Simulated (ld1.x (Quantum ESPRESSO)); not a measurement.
# lanthanum TM: all-electron and pseudo phase curves

ld1.x (Quantum ESPRESSO) 7.5 input, shortened:

```
&input
   title='La', zed=57., rel=1, dft='PZ', iswitch=3,
   config='[Xe] 4f0 5d1 6s2 6p0'
 /
 &inputp
   pseudotype=2, tm=.true., lloc=2,
   nlcc=.true., new_core_ps=.true.
 /
4
6S  1  0   2.00   0.00  2.75  2.75  0.0
6P  2  1   0.00   0.00  3.55  3.55  0.0
4F  4  3   0.00   0.00  1.30  1.30  0.0
5D  3  2   1.00   0.00  4.00  4.00  0.0
 &test
   configts(1)='4f0 5d1 6s2 6p0'
 /
```

The phase is arctan(r·u′/u) with u = r·R(r), unwrapped; energies in Ry, scanned from -2 to 5 Ry. A pole is an energy at which the radial function vanishes at the test radius. The pseudo phase is shifted by a multiple of π to meet the all-electron one at the reference energy, and phase errors are pseudo minus all-electron; the curves can meet again beyond the range given. Levels narrower than the energy grid can be missing from the lists of poles.

| channel | radius (bohr) | reference energy (Ry) | poles, all-electron | poles, pseudo | unbroken range about the reference energy with phases within 0.05 rad | phase error 1 Ry above the reference energy (rad) |
| --- | --- | --- | --- | --- | --- | --- |
| s | 4.37 | -0.28 | 0.39, 3.66 | -0.86, 0.44, 3.88 | -0.8 to 1.1 | +0.022 |
| p | 4.37 | -0.10 | -1.64, 1.00, 4.45 | -0.02, 1.28, 4.30 | -1.6 to -0.1 | -3.085 |
| d | 4.37 | -0.24 | -0.07, 2.18 | -0.07, 2.24 | below 0.6 | +0.102 |
| f | 4.37 | -0.34 | -0.32, 1.46, 4.03 | -0.32, 1.52, 4.51 | below 0.5 | +0.123 |

Note: ghost states, extra bound levels that the all-electron valence spectrum of the same l lacks: s at -11.9 eV, p at -0.25 eV. A true bound ghost makes a file unfit for plane-wave use.

Phases in the s channel:

```tsv
E (Ry)	all-electron	pseudo
-2.00	1.385	4.524
-1.52	1.343	4.480
-1.04	1.255	4.369
-0.56	0.871	0.893
-0.08	-1.247	-1.242
0.40	-1.573	-1.560
0.88	-1.701	-1.672
1.36	-1.889	-1.795
1.84	-3.147	-2.170
2.32	-4.435	-4.087
2.80	-4.606	-4.524
3.28	-4.676	-4.636
3.76	-4.721	-4.698
4.24	-4.761	-4.758
4.72	-4.812	-4.928
```

The run behind this took 2 s (wall time) on one thread (processor not recorded).
